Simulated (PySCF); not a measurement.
Dipole moment and polarisability of `CCS(=O)(=O)CC(F)(F)F`

C4H7F3O2S.
Numbering: `[CH3:1][CH2:2][S:3](=[O:4])(=[O:5])[CH2:6][C:7]([F:8])([F:9])[F:10]` (hydrogens: H11, H12, H13 on C1; H14, H15 on C2; H16, H17 on C6)

Structure used (PBE0-D3(BJ)/def2-SVP), in Å, numbered top down from 1:
```
atom  x, y, z in Å
C1    -2.5369    0.4905    0.1806
C2    -1.0763    0.5163   -0.2270
S3    -0.2287   -0.8374    0.5939
O4    -0.2130   -0.5740    2.0278
O5    -0.7620   -2.0897    0.0657
C6     1.4767   -0.7742   -0.0097
C7     2.3407    0.3582    0.4922
F8     3.5387    0.2975   -0.0962
F9     2.5240    0.3114    1.8018
F10    1.8115    1.5525    0.1895
H11   -3.0186   -0.4391   -0.1521
H12   -3.0651    1.3425   -0.2702
H13   -2.6318    0.5618    1.2735
H14   -0.9374    0.3584   -1.3072
H15   -0.5643    1.4390    0.0777
H16    1.8971   -1.7322    0.3276
H17    1.4482   -0.7700   -1.1077
```

Level: PBE0/def2-SVPD (PySCF), static field, nuclei fixed, core orbitals frozen in the response. The polarisability tensor in these axes (au):

```
x   89.74 -1.71  0.48
y   -1.71 73.74 -0.42
z    0.48 -0.42 71.05
```

Task: Give the principal values, the mean and the anisotropy Δα = √{½[(α1 − α2)² + (α2 − α3)² + (α1 − α3)²]}.

Result: Principal values 70.98, 73.62 and 89.93 au; mean 78.18 au = 11.58 Å³ = 12.89 × 10⁻⁴⁰ C²·m²/J; Δα = 17.78 au (23 % of the mean).

Task: What is the dipole moment, and where does it point?

Result: (-0.27, 1.82, -3.21) D, 3.70 D in size, pointing from the negative to the positive side. Measured along this direction, the outermost atoms are O4 at the negative end and H14 at the positive end.

Task: Find the Langevin capture rate constant for NO+ (29.998 u) meeting this molecule (176.012 u), k = 2.342 × 10⁻⁹ cm³/s × √(α in Å³ / reduced mass in u).

Result: The reduced mass is 25.63 u, so k = 1.57 × 10⁻⁹ cm³/s. The formula leaves out the permanent dipole, which adds to the capture rate.

Task: What depolarisation ratio follows for Rayleigh scattering of linearly polarised light, taking the static tensor?

Result: ρ = 3Δα²/(45ᾱ² + 4Δα²) = 948.8/(275020 + 1265.0) = 0.00343.

Task: Along which axes do the principal values lie, and how far do the nuclei extend along each?

Result: Largest value along (0.99, -0.11, 0.03), where the nuclei span 6.68 Å; middle along (0.11, 0.98, -0.14), 3.85 Å; least along (-0.01, 0.14, 0.99), 3.16 Å. The response follows the extents in order.

Geometry: PBE0-D3(BJ)/def2-SVP, one conformer, isolated molecule.

The TDDFT PBE0/def2-SVPD run behind this (17 atoms in its input) took 13 min (wall time) on one thread (processor not recorded).
